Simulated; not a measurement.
Values are calculated unless marked as measured or tabulated.
Removal energies from the livermorium ion Lv4+, [Rn] 5f14 6d10 7s2, by Delta-SCF beside the eigenvalue of the level emptied. Code: a radial shooting solver on a logarithmic mesh with Libxc functionals. Model: scalar-relativistic Kohn-Sham, BLYP, spin-polarised, spherical densities, finite nucleus; Fermi nuclear charge, rms radius of each element as measured or else 0.836 A^(1/3) + 0.57 fm. Open shells are filled with parallel spins first.

| removed from | final configuration | Delta-SCF (eV) | -eigenvalue (eV) |
|---|---|---|---|
| 7s | [Rn] 5f14 6d10 7s1 | 62.525 | 56.851 |
| 6d | [Rn] 5f14 6d9 7s2 | 70.486 | 63.252 |
| 6p | [Hg] 5f14 6p5 6d10 7s2 | 140.20 | 131.75 |
| 5f | [Rn] 5f13 6d10 7s2 | 175.39 | 163.34 |

Run times: 5 timed runs behind this needed 0.37 s of wall time each, on one thread (processor not recorded).
